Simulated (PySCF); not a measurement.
## Level dependence for `InChI=1S/C6H11Br/c7-6-4-2-1-3-5-6/h6H,1-5H2`

Cartesian coordinates in Å; atom numbers follow the order of the lines, from 1:
```xyz
18

Br    1.394    1.267    1.272
C     0.945    0.612   -0.538
C    -0.321    1.292   -1.038
C    -1.574    0.809   -0.317
C    -1.691   -0.711   -0.359
C    -0.438   -1.381    0.197
C     0.816   -0.903   -0.526
H     1.814    0.924   -1.133
H    -0.216    2.385   -0.968
H    -0.401    1.051   -2.115
H    -1.536    1.148    0.732
H    -2.464    1.279   -0.768
H    -2.581   -1.043    0.199
H    -1.844   -1.036   -1.405
H    -0.341   -1.148    1.271
H    -0.516   -2.477    0.120
H     1.722   -1.356   -0.095
H     0.775   -1.222   -1.584
```

Two-component X2C with spin–orbit coupling, PySCF, PBE0-D3(BJ)/def2-SVP geometry. At PBE0/pcSseg-1 (x2c-TZVPall-2c with free s on Br), spin–orbit X2C: σ(Br, atom 1), ppm = 2541; σ(C2), ppm = 130.1; Vzz(Br, atom 1), au = 7.368.

Q: How do these values move with PBE/pcJ-1 (dyall-v2z on Br), spin–orbit X2C; B3LYP/pcJ-1 (dyall-v2z on Br), spin–orbit X2C; BHandHLYP/pcJ-1 (dyall-v2z on Br), spin–orbit X2C; KT2/pcJ-1 (dyall-v2z on Br), spin–orbit X2C; PBE0/pcJ-1 (dyall-v2z on Br), spin–orbit X2C?

A: 
| level | σ(Br, atom 1), ppm | σ(C2), ppm | Vzz(Br, atom 1), au | basis functions |
| --- | --- | --- | --- | --- |
| PBE/pcJ-1 (dyall-v2z on Br), spin–orbit X2C | 2444 | 122.4 | 7.525 | 355 |
| B3LYP/pcJ-1 (dyall-v2z on Br), spin–orbit X2C | 2485 | 123.5 | 7.632 | 355 |
| BHandHLYP/pcJ-1 (dyall-v2z on Br), spin–orbit X2C | 2599 | 132.1 | 7.584 | 355 |
| KT2/pcJ-1 (dyall-v2z on Br), spin–orbit X2C | 2505 | 129.8 | 7.196 | 355 |
| PBE0/pcJ-1 (dyall-v2z on Br), spin–orbit X2C | 2545 | 130.1 | 7.531 | 355 |

σ(Br, atom 1), ppm: from 2444 (PBE/pcJ-1 (dyall-v2z on Br), spin–orbit X2C) to 2599 (BHandHLYP/pcJ-1 (dyall-v2z on Br), spin–orbit X2C). σ(C2), ppm: from 122.4 (PBE/pcJ-1 (dyall-v2z on Br), spin–orbit X2C) to 132.1 (BHandHLYP/pcJ-1 (dyall-v2z on Br), spin–orbit X2C). Vzz(Br, atom 1), au: from 7.196 (KT2/pcJ-1 (dyall-v2z on Br), spin–orbit X2C) to 7.632 (B3LYP/pcJ-1 (dyall-v2z on Br), spin–orbit X2C).

Run times: 6 timed runs behind this (inputs of 18 atoms) needed 2 to 6.1 min of wall time each (median 4.5 min), on one thread of various Arm Neoverse and Intel Xeon processors. For example: PBE/pcJ-1 Br:dyall-v2z NMR shielding, 2 min; KT2/pcJ-1 Br:dyall-v2z NMR shielding, 3.2 min; PBE0/pcJ-1 Br:dyall-v2z NMR shielding, 5.8 min; B3LYP/pcJ-1 Br:dyall-v2z NMR shielding, 5.9 min; BHandHLYP/pcJ-1 Br:dyall-v2z NMR shielding, 6.1 min. This isn't a like-for-like benchmark. The hosts were shared with other jobs, which can slow a run.
